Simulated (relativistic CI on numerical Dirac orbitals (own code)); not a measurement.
## Slater and spin-orbit integrals, Lv85+

Calculated at this level of theory: Dirac-Coulomb-Breit CI, orbitals from a KLI potential per configuration, model QED (radiative potential, 1s self-energy scaled to tabulated hydrogen-like ionisation energies up to Z = 110 and extrapolated), unscaled Slater integrals (own radial code, finite nucleus).

Slater integrals F^k, G^k are unscaled and averaged over j, outside the closed core [Ar] 3d10; ζ comes from projecting the Hamiltonian with its Breit term on Σ l·s of the shell.

- 4s2 4p: ζ(4p) = 6.441e+06 cm⁻¹; <r>(4p) = 0.2128, <r^2>(4p) = 0.05195 (bohr units).
- 4s2 4d: ζ(4d) = 659900 cm⁻¹; <r>(4d) = 0.2149, <r^2>(4d) = 0.05309 (bohr units).
- 4s 4p2: F^2(4p,4p) = 457750, G^1(4s,4p) = 584240, ζ(4p) = 6.4371e+06 cm⁻¹; <r>(4s) = 0.1971, <r^2>(4s) = 0.0441, <r>(4p) = 0.2128, <r^2>(4p) = 0.05193 (bohr units).

Averages of the first 10 configurations, taken without configuration mixing, which lowers the lowest level and can move excited configurations by several eV; other configurations of the list can lie among them:

```
Configuration  Parity  States  Average energy above the lowest level (eV)
       4s2 4p     odd       6                                       800.1
       4s2 4d    even      10                                      1642.8
       4s 4p2    even      30                                      1811.8
       4s2 4f     odd      14                                      2084.0
          4p3     odd      20                                      2844.2
     4s 4p 4d     odd     120                                      2645.9
     4s 4p 4f    even     168                                      3087.0
       4p 4d2     odd     270                                      4501.5
       4s 4d2    even      90                                      3486.2
       4p 4f2     odd     546                                      5380.2
```

Run time: the calculation behind this took 0.96 s (wall time) on one thread (processor not recorded).
